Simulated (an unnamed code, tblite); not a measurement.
Spin states of [RuCp(C5H4F)]+ (C₁₀H₉FRu⁺), formally d⁵, each relaxed with r2SCAN-D4/def2-SVP in the unnamed code. Electronic energies in the gas phase.

In the def2 sets Ru takes a core potential; there is no spin–orbit coupling. The xTB rows come from tblite. Correlated methods freeze 11 core orbitals; core or outer-core shells of Ru are correlated, in sets that lack core-valence functions.

Doublet geometry:

```xyz
21

Ru   -0.052    0.167   -0.118
C    -1.925   -0.261    0.998
C    -1.311   -1.491    0.586
C    -1.274   -1.529   -0.849
C    -1.832   -0.309   -1.326
C    -2.238    0.476   -0.179
H    -2.108    0.056    2.025
H    -0.940   -2.271    1.253
H    -0.880   -2.340   -1.462
H    -1.941   -0.024   -2.374
H    -2.699    1.465   -0.206
C     1.672    1.584   -0.463
F     1.570    2.674   -1.178
C     1.364    1.503    0.932
C     1.589    0.135    1.299
C     1.960   -0.604    0.120
C     1.973    0.293   -1.000
H     1.109    2.338    1.584
H     1.506   -0.268    2.309
H     2.207   -1.666    0.079
H     2.249    0.072   -2.031
```

Quartet geometry:

```csv
atom,x (Å),y (Å),z (Å)
Ru1,0.513,0.419,-0.127
C2,0.211,-0.204,-2.267
C3,-0.708,-1.110,-1.623
C4,0.021,-1.944,-0.753
C5,1.405,-1.544,-0.809
C6,1.532,-0.528,-1.816
H7,-0.048,0.520,-3.042
H8,-1.788,-1.124,-1.776
H9,-0.391,-2.712,-0.097
H10,2.227,-2.019,-0.271
H11,2.464,-0.084,-2.171
C12,0.365,0.713,2.139
F13,1.330,0.383,2.965
C14,0.276,1.954,1.431
C15,-0.949,1.893,0.685
C16,-1.633,0.668,1.039
C17,-0.826,-0.065,1.926
H18,0.985,2.783,1.488
H19,-1.363,2.695,0.073
H20,-2.600,0.351,0.646
H21,-1.024,-1.045,2.363
```

Run but left out: MP2/def2-SVP (quartet: ⟨S²⟩ 3.94, where a pure state has 3.75).

Only these spin states were relaxed. A sextet, which d5 allows, wasn't run and may lie lower.

Estimate which spin state lies lowest at each of these levels, and by how much: GFN1-xTB; GFN2-xTB; HF/def2-SVP; PBE-D4/def2-TZVP; r2SCAN-D4/def2-TZVP; B97M-V/def2-TZVP; PBE0-D4/def2-TZVP; PBE-QIDH/def2-TZVP.


```json
{"level": "GFN1-xTB", "quartet − doublet (kJ/mol)": "201.2", "lowest of these": "doublet", "remarks": "–"}
{"level": "GFN2-xTB", "quartet − doublet (kJ/mol)": "167.2", "lowest of these": "doublet", "remarks": "–"}
{"level": "HF/def2-SVP", "quartet − doublet (kJ/mol)": "99.5", "lowest of these": "doublet", "remarks": "spin-contaminated (⟨S²⟩ 3.94) (quartet)"}
{"level": "PBE-D4/def2-TZVP", "quartet − doublet (kJ/mol)": "194.1", "lowest of these": "doublet", "remarks": "–"}
{"level": "r2SCAN-D4/def2-TZVP", "quartet − doublet (kJ/mol)": "179.5", "lowest of these": "doublet", "remarks": "–"}
{"level": "B97M-V/def2-TZVP", "quartet − doublet (kJ/mol)": "184.0", "lowest of these": "doublet", "remarks": "–"}
{"level": "PBE0-D4/def2-TZVP", "quartet − doublet (kJ/mol)": "189.4", "lowest of these": "doublet", "remarks": "–"}
{"level": "PBE-QIDH/def2-TZVP", "quartet − doublet (kJ/mol)": "211.1", "lowest of these": "doublet", "remarks": "–"}
```

Change of the quartet − doublet gap on mixing in exact exchange, in kJ/mol: PBE to PBE0 (25 % exact exchange) -4.7. The xTB methods have no spin-polarisation term.

| state | donor atoms | mean metal–ligand distance (Å) | range (Å) | Mulliken spin on the metal (PBE0) |
| --- | --- | --- | --- | --- |
| doublet | 10 | 2.207 | 2.17–2.26 | 0.89 |
| quartet | 10 | 2.333 | 2.19–2.50 | 2.33 |

⟨S²⟩ at PBE0-D4/def2-TZVP: doublet 0.76 (pure 0.75), quartet 3.77 (pure 3.75).

Cost (inputs of 21 atoms): wall time on Intel Xeon Platinum 8488C. For example: PBE-D4/def2-TZVP single point in the unnamed code (2 runs), 13 to 16 s each on 4 threads; MP2/def2-SVP single point in the unnamed code (2 runs), 15 to 16 s each on 4 threads; PBE0-D4/def2-TZVP single point in the unnamed code (2 runs), 31 to 40 s each on 4 threads; B97M-V/def2-TZVP single point in the unnamed code (2 runs), 45 to 48 s each on 4 threads; r2SCAN-D4/def2-SVP relaxation in the unnamed code (2 runs), 85 s to 3 min each on 4 threads. The times give a sense of scale, and aren't a controlled comparison. The hosts were shared, so the times are rough. The unnamed code was a development build.
